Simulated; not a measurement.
Sg+, 105 electrons, occupied as [Rn] 5f14 6d3 7s2. Method: Dirac Kohn-Sham, PBE, spin-unpolarised, spherical densities, finite nucleus; open shells fill j = l - 1/2 first; Fermi nuclear charge, rms radius 5.97 fm (estimated from 0.836 A^(1/3) + 0.57 fm); computed with a radial shooting solver on a logarithmic mesh with Libxc functionals.

Radial electron density D(r) = 4 pi r^2 rho(r):

| r (bohr) | D(r) (e/bohr) |
|---|---|
| 0.001416 | 74.62 |
| 0.001934 | 99.81 |
| 0.002642 | 128.0 |
| 0.003609 | 155.4 |
| 0.004931 | 175.7 |
| 0.006736 | 182.1 |
| 0.009276 | 172.3 |
| 0.01267 | 157.5 |
| 0.01731 | 159.0 |
| 0.02365 | 186.8 |
| 0.03231 | 211.8 |
| 0.04415 | 196.0 |
| 0.06031 | 174.4 |
| 0.08239 | 202.7 |
| 0.1126 | 201.6 |
| 0.155 | 146.7 |
| 0.2118 | 159.9 |
| 0.2893 | 134.5 |
| 0.3952 | 69.31 |
| 0.54 | 62.95 |
| 0.7377 | 47.81 |
| 1.008 | 26.45 |
| 1.377 | 12.95 |
| 1.881 | 5.352 |
| 2.59 | 2.265 |
| 3.539 | 0.7995 |
| 4.834 | 0.1414 |
| 6.604 | 0.008936 |
| 9.023 | 0.0001382 |

D(r) has 5 maxima, at r = 0.00647, 0.0339, 0.0967, 0.231, 0.531 bohr, and minima at 0.0146, 0.0594, 0.168, 0.468 bohr, inside which lie 2.18, 10.65, 30.36, 63.85 electrons.

The calculation behind this needed 0.2 s on one thread (processor not recorded).
